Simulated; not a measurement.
Reactions of C$_{3}$H$_{5}$FSn (`C#C[CH](F)[SnH3]`).

Gas-phase electronic energies from the program, PBE0-D4/def2-TZVP geometries. CCSD(T)/CBS is the MP2 limit (def2-TZVPP, def2-QZVPP) plus CCSD(T) − MP2 in def2-TZVPP, frozen cores. This one scheme is used for every species. DFT in def2-TZVPP. def2 core potentials past Kr. For Sn outer-core shells are correlated without core-valence functions, which leaves a few kJ/mol of doubt a bond. Each species was taken in one conformer, which may not be the lowest.

```tsv
reaction	PBE-D4 (eV)	PBE0-D4 (eV)	B2PLYP (eV)	CCSD(T)/CBS(def2) (eV)
`C#C[CH](F)[SnH3]` + `FCCCl` → `F[CH2][SnH3]` + `C#CC(F)CCl`	0.16	0.15	0.14	0.12
`C#C[CH](F)[SnH3]` + `COBO` → `OB[O][SnH3]` + `C#CC(C)F`	-1.18	-1.24	-1.32	-1.38
`C#C[CH](F)[SnH3]` + H₂ → `F[CH2][SnH3]` + acetylene	-0.23	-0.30	-0.39	-0.38
`C#C[CH](F)[SnH3]` → `C[C]1=[C](F)[SnH2]1`	-0.28	-0.23	0.01	-0.06
`C#C[CH](F)[SnH3]` → `C=C=[C](F)[SnH3]`	-0.35	-0.30	-0.18	-0.14
`C#C[CH](F)[SnH3]` + HCl → `C#C[CH](Cl)[SnH3]` + H–F	-0.29	-0.32	-0.28	-0.42
`C#C[CH](F)[SnH3]` + `ClCCCl` → `Cl[CH2][SnH3]` + `C#CC(F)CCl`	0.06	0.02	0.00	-0.04
`C#C[CH](F)[SnH3]` → `FC1=[CH][SnH2][CH2]1`	-1.37	-1.44	-1.16	-1.32
`C#C[CH](F)[SnH3]` + `CCl` → `C#CC(F)CCl` + `[SnH4]`	0.05	0.00	0.01	0.02
`C#C[CH](F)[SnH3]` → `C#[C][SnH3]` + `[CH]F`	3.74	3.74	3.40	3.39
```

Largest T1 diagnostic: 0.018, for `[CH]F`.

Wall-clock times of runs on species here (2 to 10 atoms): PBE-D4/def2-TZVPP single point (21 runs), 0.1 to 3.5 s each on 2 to 4 threads; CCSD(T)/def2-TZVPP single point (21 runs), 0.1 s to 4 min each on 2 to 4 threads, plus one NVIDIA H100 GPU for 3 of the runs. They ran on various AMD EPYC, Arm Neoverse and Intel Xeon processors (where recorded). Some hosts and some GPUs were shared, and the program was a development build.
